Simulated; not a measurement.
Ideal-gas functions of `[CH3][V](=[O])([OH])[Cl]` at 400 K and 1 bar, from a frequency run at PBE0-D4/def2-TZVP.

Molar mass 134.44 g/mol, point group C1 (symmetry number 1), electronic degeneracy 1, moments of inertia 137.049, 234.368, 249.894 u Å². Harmonic wavenumbers (cm⁻¹, unscaled): 142, 159, 168, 197, 247, 284, 383, 467, 561, 598, 613, 675, 800, 1146, 1172, 1406, 1413, 3044, 3151, 3163, 3851.

Use S(trans) = R[1.5 ln M + 2.5 ln T − 1.1517]; rotational temperatures θ = 24.2544 K / I; S(rot) = R[ln(√π/σ · √(T³/θAθBθC)) + 1.5]; for each mode x = 1.438777 ν̃/T, S = R[x/(eˣ − 1) − ln(1 − e⁻ˣ)] and H = RT x/(eˣ − 1); 1 cm⁻¹ = 0.0119627 kJ/mol; R = 8.31446 J/(mol·K).

Question: By hand: the entropy, in J/(mol·K).

Answer: Translation 176.1. Rotation: θ = 0.177, 0.1035, 0.0971 K, giving 118.3. Vibration, mode by mode: 13.99, 13.07, 12.63, 11.35, 9.57, 8.49, 6.28, 4.92, 3.76, 3.38, 3.24, 2.72, 1.91, 0.70, 0.65, 0.32, 0.32, 0.00, 0.00, 0.00, 0.00, in all 97.3. Electronic 0.0. Sum 391.7 J/(mol·K).

Question: By hand: H − E and G − E in kJ/mol, counted from the electronic energy.

Answer: Zero-point energy ½ × 23640 × 0.0119627 = 141.4; thermal vibration 21.4; translation, rotation and pV give 4 RT = 13.3. H − E = 176.1 kJ/mol, and G − E = 176.1 − 400 × 391.7/1000 = 19.4 kJ/mol.

Vibration gives 25 % of the entropy, 14.0 J/(mol·K) of it from the mode under 150 cm⁻¹: soft modes count most, and the harmonic formula is weakest for them. The sum counts one conformer and one mirror image; others add a mixing term.

Wall times of runs on this molecule (9 atoms): PBE0-D4/def2-TZVP relaxation, 32 s; PBE0-D4/def2-TZVP vibrational analysis, 2.2 min. They ran on 4 threads of AMD EPYC 7B13. The hosts were shared, so the times are rough. The program was a development build.
